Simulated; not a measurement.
Born–Oppenheimer molecular dynamics of CH7BO4Si (14 atoms, charge 0, multiplicity 1). It starts from a relaxed structure.

Level of theory: RKS B3LYP-D4/STO-3G.

```yaml
ensemble: NVT, Nosé–Hoover chain
time_step: 0.5 fs
steps_asked: 240
set_temperature: 700 K
thermostat: time constant 1 fs, chain length 1
seed: 966900
```

Frames 2.5 fs apart, positions in Å, forces in eV/Å.

Velocities at 60.0 fs (Å/ps):

```
B 14.12 5.13 -0.73
C -0.33 4.38 -1.82
O -1.53 -8.50 1.36
O -2.11 2.19 11.21
Si -3.69 -5.41 3.40
O -0.11 5.66 -8.43
O -3.11 2.95 -3.08
H -21.91 -1.53 -31.73
H 9.45 -5.91 -7.21
H 43.74 18.58 27.03
H -32.25 -5.66 -37.16
H 20.44 -0.40 -52.56
H 11.04 -12.70 -3.93
H 33.65 14.81 23.52
```

```xyz
14
Properties=species:S:1:pos:R:3:forces:R:3 time_fs=60.0 energy_less_start_eV=1.572 T=745
B -0.499 -1.830 -0.727 -0.70 -0.78 -2.63
C 0.207 -0.750 0.142 1.18 -0.11 2.19
O 0.480 -0.945 1.509 -1.08 -2.94 1.02
O -1.289 -0.521 -0.389 -2.67 -0.30 1.34
Si 0.787 0.940 -0.132 0.32 2.07 -3.52
O -0.580 1.612 -1.046 1.24 -1.00 0.84
O 0.678 1.677 1.391 -0.35 0.12 1.26
H -1.021 -2.853 -0.357 0.78 0.93 0.19
H -0.337 -1.717 -1.917 0.34 -0.64 0.83
H 0.658 -0.069 2.022 -0.16 1.42 -0.97
H -1.994 -0.705 0.354 0.56 -0.12 -0.21
H 2.228 0.824 -0.499 -0.84 0.81 0.06
H -0.341 2.509 -1.444 0.67 0.75 -0.19
H -0.311 1.973 1.482 0.69 -0.21 -0.20
14
Properties=species:S:1:pos:R:3:forces:R:3 time_fs=62.5 energy_less_start_eV=1.774 T=710
B -0.468 -1.820 -0.736 -1.52 -0.55 -2.40
C 0.209 -0.741 0.145 0.73 -1.17 3.06
O 0.475 -0.969 1.515 -0.12 0.10 2.02
O -1.299 -0.516 -0.361 -1.20 -0.10 -0.59
Si 0.779 0.930 -0.128 0.77 3.06 -4.22
O -0.578 1.623 -1.065 1.36 -0.99 0.96
O 0.672 1.683 1.386 2.74 -1.00 0.94
H -1.046 -2.826 -0.425 0.94 0.70 0.57
H -0.303 -1.748 -1.910 0.43 -0.23 0.36
H 0.749 -0.013 2.038 -1.04 -1.17 -2.16
H -2.061 -0.727 0.272 -0.05 -0.49 0.99
H 2.239 0.848 -0.617 -1.68 0.73 0.68
H -0.291 2.510 -1.464 0.61 0.58 -0.13
H -0.240 2.010 1.534 -1.97 0.53 -0.06
14
Properties=species:S:1:pos:R:3:forces:R:3 time_fs=65.0 energy_less_start_eV=1.599 T=603
B -0.440 -1.811 -0.761 -1.26 1.12 -0.82
C 0.215 -0.736 0.163 -0.11 -2.74 2.67
O 0.468 -0.997 1.530 0.34 1.32 1.19
O -1.315 -0.511 -0.329 -0.89 -0.24 -1.11
Si 0.770 0.924 -0.132 -0.31 3.80 -4.17
O -0.570 1.633 -1.083 1.96 0.81 0.13
O 0.674 1.688 1.384 1.14 -0.44 1.36
H -1.021 -2.757 -0.469 0.25 -0.75 1.12
H -0.236 -1.798 -1.883 0.54 0.24 -1.06
H 0.795 -0.007 1.935 -1.21 -1.44 -0.83
H -2.134 -0.779 0.227 0.63 -0.44 0.79
H 2.154 0.920 -0.716 -0.91 0.46 0.75
H -0.198 2.540 -1.492 -0.23 -1.27 0.65
H -0.248 2.076 1.586 0.06 -0.42 -0.68
14
Properties=species:S:1:pos:R:3:forces:R:3 time_fs=67.5 energy_less_start_eV=1.339 T=828
B -0.425 -1.798 -0.784 -0.91 1.25 -0.51
C 0.219 -0.744 0.189 -0.64 -3.13 1.18
O 0.464 -1.016 1.545 -0.29 -0.31 -0.06
O -1.331 -0.508 -0.308 -0.91 -0.61 -0.92
Si 0.763 0.928 -0.144 -2.22 3.64 -2.97
O -0.558 1.642 -1.096 1.57 -0.06 0.53
O 0.679 1.690 1.387 0.34 -0.20 1.24
H -0.985 -2.740 -0.444 0.16 -0.78 0.86
H -0.158 -1.825 -1.911 0.18 0.40 -0.44
H 0.770 -0.069 1.818 -0.20 0.83 1.43
H -2.155 -0.843 0.235 1.23 -0.18 0.36
H 2.046 1.002 -0.754 0.85 0.30 0.11
H -0.135 2.506 -1.483 -0.08 -0.30 0.11
H -0.256 2.105 1.589 0.91 -0.86 -0.91
14
Properties=species:S:1:pos:R:3:forces:R:3 time_fs=70.0 energy_less_start_eV=1.195 T=603
B -0.414 -1.780 -0.811 -0.77 -0.01 -0.14
C 0.221 -0.767 0.220 -0.62 -2.20 -0.73
O 0.459 -1.035 1.561 -0.54 -0.95 -0.15
O -1.349 -0.507 -0.291 -0.07 -0.80 -0.98
Si 0.752 0.938 -0.162 -2.87 2.50 -1.43
O -0.539 1.651 -1.107 0.59 -1.30 1.07
O 0.687 1.691 1.394 1.63 -1.17 0.31
H -0.938 -2.761 -0.374 0.58 0.39 -0.14
H -0.069 -1.829 -1.962 -0.45 0.47 0.83
H 0.731 -0.089 1.774 0.28 1.88 2.38
H -2.112 -0.919 0.267 0.69 -0.21 0.44
H 1.981 1.101 -0.786 1.77 0.21 -0.35
H -0.073 2.458 -1.470 0.44 1.27 -0.73
H -0.224 2.092 1.545 -0.66 -0.07 -0.36
14
Properties=species:S:1:pos:R:3:forces:R:3 time_fs=72.5 energy_less_start_eV=0.850 T=732
B -0.410 -1.764 -0.834 -0.51 -0.51 1.05
C 0.219 -0.797 0.243 0.06 -0.26 -1.56
O 0.452 -1.053 1.574 0.20 2.02 1.14
O -1.366 -0.509 -0.280 0.43 -1.08 -0.80
Si 0.737 0.952 -0.180 -0.34 1.14 -1.09
O -0.521 1.655 -1.113 0.84 0.69 -0.07
O 0.699 1.688 1.401 1.23 -1.44 0.00
H -0.867 -2.760 -0.322 0.38 0.63 -0.79
H -0.018 -1.806 -1.964 -0.61 0.42 0.67
H 0.707 -0.020 1.860 -0.64 -1.12 0.71
H -2.037 -0.996 0.319 0.12 -0.16 0.40
H 2.015 1.197 -0.827 0.18 -0.15 0.39
H -0.005 2.473 -1.492 -0.64 -0.27 -0.08
H -0.228 2.074 1.486 -0.70 0.08 0.03
14
Properties=species:S:1:pos:R:3:forces:R:3 time_fs=75.0 energy_less_start_eV=0.919 T=674
B -0.408 -1.752 -0.848 -0.23 0.02 2.12
C 0.218 -0.825 0.257 0.72 1.66 -1.58
O 0.447 -1.063 1.589 -0.02 2.20 1.60
O -1.379 -0.515 -0.272 0.25 -1.89 0.10
Si 0.722 0.967 -0.198 1.88 0.03 -0.34
O -0.503 1.661 -1.119 0.33 1.52 -0.80
O 0.713 1.680 1.408 -0.82 -0.80 -0.13
H -0.785 -2.730 -0.317 -0.28 -0.27 -0.70
H -0.005 -1.762 -1.934 -0.31 0.34 -0.44
H 0.653 -0.010 1.977 -0.61 -1.66 -0.83
H -1.960 -1.071 0.384 0.14 0.42 -0.22
H 2.057 1.273 -0.843 -0.96 -0.49 0.80
H 0.023 2.477 -1.519 -0.97 -0.70 0.14
H -0.262 2.059 1.434 0.87 -0.38 0.27
14
Properties=species:S:1:pos:R:3:forces:R:3 time_fs=77.5 energy_less_start_eV=1.067 T=661
B -0.407 -1.738 -0.853 0.15 0.69 1.86
C 0.221 -0.848 0.265 1.19 3.42 -1.08
O 0.441 -1.067 1.613 -0.75 -0.01 0.66
O -1.393 -0.530 -0.263 0.54 -2.48 0.83
Si 0.710 0.985 -0.221 2.92 -0.93 1.36
O -0.480 1.673 -1.128 -1.52 0.20 -0.47
O 0.727 1.667 1.415 -1.20 -0.71 -0.75
H -0.706 -2.712 -0.355 -0.91 -1.44 -0.26
H -0.011 -1.688 -1.922 -0.10 0.29 -0.94
H 0.554 -0.098 2.067 0.04 -0.06 -1.14
H -1.863 -1.132 0.449 -0.28 0.77 -0.53
H 2.050 1.332 -0.813 -0.87 -0.59 0.51
H 0.000 2.446 -1.547 0.09 0.91 -0.70
H -0.256 2.022 1.392 0.69 -0.06 0.64
14
Properties=species:S:1:pos:R:3:forces:R:3 time_fs=80.0 energy_less_start_eV=1.187 T=778
B -0.406 -1.722 -0.848 0.24 -0.56 0.46
C 0.229 -0.854 0.267 1.22 3.92 -0.23
O 0.433 -1.071 1.639 -1.11 -2.76 -1.49
O -1.405 -0.553 -0.252 1.24 -1.94 0.48
Si 0.704 1.000 -0.239 2.44 -1.54 3.02
O -0.463 1.687 -1.139 -2.11 0.69 -1.05
O 0.737 1.652 1.420 0.04 -1.14 -1.21
H -0.680 -2.769 -0.412 -0.63 -0.33 -0.56
H -0.025 -1.599 -1.958 -0.41 0.13 0.25
H 0.459 -0.177 2.094 0.45 2.59 -0.01
H -1.789 -1.150 0.485 -1.02 0.23 0.14
H 1.998 1.355 -0.755 0.48 -0.36 -0.25
H -0.022 2.460 -1.611 0.08 0.43 -0.37
H -0.217 1.984 1.389 -0.92 0.64 0.82
14
Properties=species:S:1:pos:R:3:forces:R:3 time_fs=82.5 energy_less_start_eV=1.180 T=622
B -0.404 -1.706 -0.840 -0.03 -1.99 -0.80
C 0.245 -0.841 0.268 0.80 3.10 0.45
O 0.419 -1.083 1.663 -1.10 -0.43 -1.56
O -1.414 -0.587 -0.237 1.38 -1.35 0.42
Si 0.702 1.013 -0.254 1.36 -1.77 3.81
O -0.451 1.704 -1.156 -1.88 2.02 -2.10
O 0.747 1.630 1.420 -0.65 -0.84 -1.05
H -0.687 -2.853 -0.509 -0.04 1.39 -0.63
H -0.065 -1.490 -1.986 -0.50 -0.16 1.15
H 0.377 -0.139 2.111 0.65 0.84 -0.70
H -1.762 -1.154 0.532 -1.09 -0.04 0.37
H 1.967 1.359 -0.704 1.81 -0.05 -0.83
H -0.045 2.498 -1.701 -0.36 -1.13 0.79
H -0.215 1.975 1.433 -0.34 0.41 0.69
14
Properties=species:S:1:pos:R:3:forces:R:3 time_fs=85.0 energy_less_start_eV=0.907 T=782
B -0.401 -1.702 -0.836 -0.22 -1.32 -0.62
C 0.262 -0.815 0.271 -0.01 1.31 0.51
O 0.403 -1.096 1.679 -1.09 2.55 -1.47
O -1.417 -0.622 -0.222 0.81 -1.29 1.35
Si 0.704 1.022 -0.259 1.92 -1.01 2.72
O -0.448 1.727 -1.178 -2.01 0.46 -0.79
O 0.753 1.609 1.416 -2.05 -0.17 -0.29
H -0.699 -2.855 -0.628 0.13 1.07 -0.07
H -0.127 -1.403 -1.953 -0.12 -0.17 0.41
H 0.343 -0.058 2.088 0.94 -1.23 -1.07
H -1.796 -1.156 0.587 -0.30 0.39 -0.57
H 2.030 1.357 -0.701 0.42 -0.33 -0.35
H -0.079 2.479 -1.744 0.40 -0.02 0.07
H -0.227 1.987 1.510 1.16 -0.25 0.17
14
Properties=species:S:1:pos:R:3:forces:R:3 time_fs=87.5 energy_less_start_eV=0.825 T=623
B -0.400 -1.705 -0.835 -0.06 0.69 0.17
C 0.278 -0.786 0.276 -0.95 -0.71 0.09
O 0.384 -1.099 1.688 -0.73 3.17 -2.15
O -1.416 -0.657 -0.203 0.66 -0.49 1.21
Si 0.709 1.028 -0.258 2.36 -0.09 1.45
O -0.452 1.748 -1.201 -1.79 -0.93 0.59
O 0.753 1.588 1.412 -1.13 -0.33 0.14
H -0.703 -2.806 -0.738 -0.07 -0.73 0.51
H -0.189 -1.333 -1.903 0.30 0.07 -0.78
H 0.363 -0.042 2.015 0.86 -1.02 -0.08
H -1.845 -1.140 0.611 0.13 0.11 -0.52
H 2.110 1.337 -0.718 -1.06 -0.53 0.18
H -0.088 2.462 -1.781 0.98 0.87 -0.65
H -0.185 1.990 1.590 0.49 -0.06 -0.15
```

Of the whole run (120 fs, mean temperature of the second half 700 K): The conserved energy stayed within 0.47 meV per atom of its start (net change 0.33 meV per atom), so the integration is sound. A run of 0.12 ps of so small a system gives no equilibrium averages. Limits of this set-up: minimal basis.

The run took 9.2 min on 1 thread of AMD EPYC 7B13 (Zen 3), on a shared host, peak memory 0.13 GiB.
